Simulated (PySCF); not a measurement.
Lowest empty level (eV) of eight silicon and germanium compounds: PBE beside HF, computed with PySCF for isolated molecules in the bases named; differences from unrounded values. The eight are the first of their class met in an unordered collection, after screening for sound electronic states; none was chosen by its value. Each molecule has one DFT geometry for both levels.

```csv
molecule,basis,HF
"CH7FN2Si, SMILES CN[Si@H](N)F",def2-TZVP,3.63
"F₂GeH₃NO, SMILES [F][Ge]([F])([NH2])[OH]",def2-TZVP,2.64
"C4H7ClSi, SMILES C(=C=C[SiH2]C)Cl",def2-TZVP,2.65
"Si(Cl)2(GeH3)(OH) (Cl₂GeH₄OSi), SMILES O[Si](Cl)(Cl)[GeH3]",def2-TZVP,3.07
"C4H5NSi, SMILES N#CC1=CC[SiH2]1",def2-TZVP,2.18
"H8N2OSi2, SMILES N[SiH2]N[SiH2]O",def2-TZVP,2.89
"CH5FO2Si2, SMILES O[Si@]1(F)CO[SiH2]1",def2-TZVP,2.46
"C2H10OSi2, SMILES OCC[SiH2][SiH3]",def2-TZVP,2.97
```

Question: Estimate the PBE values and say how PBE differs from HF over the set. (Estimate from the structure and the level; the computed values follow.)

Answer: 
| molecule | PBE | difference |
|---|---|---|
| CH7FN2Si, SMILES CN[Si@H](N)F | 0.18 | -3.45 |
| F₂GeH₃NO, SMILES [F][Ge]([F])([NH2])[OH] | -1.70 | -4.34 |
| C4H7ClSi, SMILES C(=C=C[SiH2]C)Cl | -2.06 | -4.71 |
| Si(Cl)2(GeH3)(OH) (Cl₂GeH₄OSi), SMILES O[Si](Cl)(Cl)[GeH3] | -1.02 | -4.09 |
| C4H5NSi, SMILES N#CC1=CC[SiH2]1 | -2.64 | -4.82 |
| H8N2OSi2, SMILES N[SiH2]N[SiH2]O | -0.58 | -3.48 |
| CH5FO2Si2, SMILES O[Si@]1(F)CO[SiH2]1 | -1.42 | -3.88 |
| C2H10OSi2, SMILES OCC[SiH2][SiH3] | -0.79 | -3.76 |
PBE lies below HF in 8 and above it in 0 of the eight; the mean signed difference is -4.07 and the largest -4.82 eV.
